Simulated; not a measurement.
Consider the ligand exchange at a Ge–C bond: `CC#[C][GeH2][Cl]` + `OC(F)(F)F` → `FC(F)(F)[O][GeH2][Cl]` + `C#CC`.

Isolated molecules relaxed with PBE0-D4/def2-TZVP; ΔE leaves out vibrations. CCSD(T)/CBS is the MP2 limit (def2-TZVPP, def2-QZVPP) plus CCSD(T) − MP2 in def2-TZVPP, frozen cores. This one scheme is used for every species. DFT in def2-TZVPP. B3LYP here is the variant with VWN-RPA as its local correlation; programs differ in this. For Ge outer-core shells are correlated without core-valence functions, which leaves a few kJ/mol of doubt a bond. Scalar relativity is left out up to krypton. Each species was taken in one conformer, which may not be the lowest.

Question: Is it downhill or uphill in electronic energy at CCSD(T)/CBS, and by how much? (Best estimate.)

Answer: The calculation gave: Downhill: ΔE = -13.4 kJ/mol.

Question: What do these levels give: r2SCAN-D4, PBE0-D4, ωB97X-V, ωB97M-V, r2SCAN, B3LYP, HF/def2-TZVPP, SCS-MP2/def2-TZVPP, MP2/def2-QZVPP, SCS-MP2/def2-QZVPP, MP2/CBS(def2), CCSD/CBS(def2)? (Estimate.)

Answer: Computed: r2SCAN-D4 -14.6, PBE0-D4 -8.7, ωB97X-V -18.5, ωB97M-V -17.4, r2SCAN -14.0, B3LYP -14.9, HF/def2-TZVPP -17.1, SCS-MP2/def2-TZVPP -10.7, MP2/def2-QZVPP -9.8, SCS-MP2/def2-QZVPP -12.6, MP2/CBS(def2) -10.2, CCSD/CBS(def2) -14.2 kJ/mol.

Largest T1 diagnostic among the species: 0.011.

The D4 term adds −3.6 kJ/mol with B3LYP and −2.0 kJ/mol with PBE0; it sums over pairs of atoms, weighted by their polarisabilities, and B3LYP, whose exchange is more repulsive, gets the larger term. In def2-TZVPP, CCSD(T) changes the Hartree–Fock value by +6.3 kJ/mol (the triples alone add +0.7 kJ/mol) and MP2 changes it by +9.5 kJ/mol.

Wall times of runs on species here (6 to 10 atoms): PBE0-D4/def2-TZVPP single point (4 runs), 0.75 to 3.9 s each on 2 to 4 threads, plus one NVIDIA H100 GPU for one of the runs; PBE0-D4/def2-TZVP vibrational analysis (3 runs), 21 s to 3.3 min each on 2 to 4 threads. They ran on AMD EPYC 7R13 or Arm Neoverse V1 (where recorded). Some hosts and some GPUs were shared, and the program was a development build.
